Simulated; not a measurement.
Ionisation ladder of radon, from Rn to Rn5+. Each ion is in the ground configuration listed by NIST, and IE = E(next ion) - E(this ion). Method: Dirac Kohn-Sham, PBEsol, spin-unpolarised, spherical densities, point nucleus; open shells are shared between the two j in proportion to 2j + 1; computed with a radial shooting solver on a logarithmic mesh with Libxc functionals.

| species | configuration | E (hartree) | IE, Delta-SCF (eV) | <r> HOMO (bohr) | IE, NIST (eV) | kind | error (eV) |
|---|---|---|---|---|---|---|---|
| Rn | [Rn] | -23615.2460 | 12.041 | 2.59 | 10.749 | exp. | +1.293 |
| Rn+ | [Hg] 6p5 | -23614.8035 | 20.703 | 2.43 | 19.0 | theory | +1.713 |
| Rn2+ | [Hg] 6p4 | -23614.0427 | 30.073 | 2.31 | 29 | semi-emp. | +0.673 |
| Rn3+ | [Hg] 6p3 | -23612.9375 | 40.009 | 2.22 | 37 | theory | +3.109 |
| Rn4+ | [Hg] 6p2 | -23611.4672 | 50.406 | 2.14 | 53 | theory | -2.494 |
| Rn5+ | [Hg] 6p1 | -23609.6148 | 61.179 | 2.07 | 64 | theory | -2.821 |

Reference values: NIST Atomic Spectra Database (exp. = measured, semi-emp. = semi-empirical, theory = theoretical value adopted there). Errors are taken from the NIST values before rounding. The ionisation energy per charge of the ion left behind rises most, in proportion, at Rn5+ ([Hg] 6p1), from 10.081 to 10.196 eV. Spin polarisation and multiplet splitting are left out, so open shells lie too high by an amount that depends on their filling. Sharing an open shell by 2j + 1 raises it above the true ground level by a part of the spin-orbit splitting, which enters the differences from NIST.

Beside tabulated values, note that spin-unpolarised runs miss the spin-polarisation part of the exchange energy of open shells.

Cost: 7 timed runs behind this took 0.25 to 5.5 s of wall time each (median 0.25 s), on one thread (processor not recorded).
